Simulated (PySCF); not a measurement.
Se(Br)(OMe) (CH3BrOSe), SMILES CO[Se]Br. Atoms are numbered in the order given.

```xyz
7

Se    -0.0271    -0.4584     0.8952
Br     0.7973     1.1053    -0.6362
O     -0.8721    -1.5993    -0.1749
C     -2.1137    -1.1764    -0.7016
H     -1.9777    -0.3519    -1.4220
H     -2.5360    -2.0443    -1.2286
H     -2.8098    -0.8514     0.0897
```
Charge 0, spin multiplicity 1.

Geometry: PBE0-D3(BJ)/def2-SVP. This is a generated structure with no PubChem entry under its InChIKey; it may be hypothetical. Other conformers were not sampled.

Method: M06-2X/def2-TZVP run with PySCF.

ESP charges are fitted to the potential on shells at 1.4 to 2.0 van der Waals radii. Atomic charges (e):

| atom | Mulliken | ESP fit | Löwdin | meta-Löwdin |
|---|---|---|---|---|
| Se1 | 0.27 | 0.14 | 0.22 | 0.47 |
| Br2 | -0.16 | -0.09 | -0.02 | -0.18 |
| O3 | -0.32 | -0.21 | -0.11 | -0.52 |
| C4 | -0.23 | -0.15 | -0.41 | -0.11 |
| H5 | 0.15 | 0.08 | 0.10 | 0.11 |
| H6 | 0.14 | 0.14 | 0.12 | 0.13 |
| H7 | 0.14 | 0.10 | 0.10 | 0.11 |

Give the Mayer and Wiberg (Löwdin basis) orders of the bonds. (An estimate is asked for; the answer gives what the named calculation found.)


```tsv
bond	Mayer	Wiberg
Se1–Br2	1.06	1.64
Se1–O3	1.01	1.53
O3–C4	0.90	1.56
C4–H5	0.97	0.94
C4–H6	0.96	0.93
C4–H7	0.97	0.94
```
